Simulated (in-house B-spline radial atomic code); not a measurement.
# Bk VI (Bk5+): [Rn] 5f6

All numbers are computed (Dirac-Kohn-Sham BHandHLYP, spherical fractional occupations; Fermi nucleus of rms radius 5.81532 fm) with an all-electron radial atomic-structure program (B-spline basis), not measured.

Z_r = [3n² - l(l+1)]/(2<r>); Z_e = n√(-2ε); the last column is Slater's effective charge. Values are occupation-weighted means over j. An effective charge above Z reflects the relativistic contraction of the inner shells.

```
shell  electrons   ε (eV)  <r> (bohr)     Z_r    Z_e  Slater
   1s          2  -132200      0.0126  119.01  98.57   96.70
   2s          2   -25354     0.05202  115.35  86.34   92.85
   2p          6   -21168     0.04908  101.88  78.89   92.85
   3s          2  -6603.4      0.1357   99.47  66.09   85.75
   3p          6    -5428      0.1401   89.22  59.92   85.75
   3d         10  -4281.4      0.1295   81.07  53.22   75.85
   4s          2  -1807.1      0.2935   81.76  46.10   69.25
   4p          6  -1414.8      0.3157   72.85  40.79   69.25
   4d         10  -987.15      0.3294   63.75  34.07   57.85
   4f         14  -575.86      0.3215   55.98  26.02   46.45
   5s          2  -469.57      0.6027   62.22  29.37   39.35
   5p          6  -341.57      0.6739   54.16  25.05   39.35
   5d         10  -195.89      0.7842   43.99  18.97   25.85
   6s          2  -119.88       1.286   42.00  17.81   14.15
   6p          6  -84.485       1.523   34.80  14.95   14.15
   5f          6  -63.036       1.086   28.99  10.76   17.25
```

The least bound orbital is 5f7/2 at -62.3 eV, while the most diffuse is 6p3/2 (<r> = 1.587 bohr against 1.096 bohr): energy order and size order differ.

Spin-orbit splittings of the orbital energies (j = l + 1/2 above j = l - 1/2 when positive): 2p 4999 eV, 3p 1173 eV, 3d 229.7 eV, 4p 316 eV, 4d 57.18 eV, 4f 15.46 eV, 5p 79.76 eV, 5d 12.18 eV, 6p 15.67 eV, 5f 1.715 eV.

For the 1s electron the small component carries 14.4 % of the norm, the zero-frequency Breit interaction raises the level by 616.5 eV, self-energy by 436.1 eV, and vacuum polarisation lowers it by 118 eV.

The density falls to 0.001 bohr⁻³ at 3.151 bohr; Σ<r²> = 42.682 bohr² gives, by the non-relativistic formula and without the paramagnetism of open shells, a Langevin diamagnetic susceptibility of -33.8×10⁻⁶ cm³/mol.

Caution: exact exchange at fractional occupations of open shells leaves self-interaction of up to several eV.

Cost: the run behind this took 3.2 s on one thread (processor not recorded).
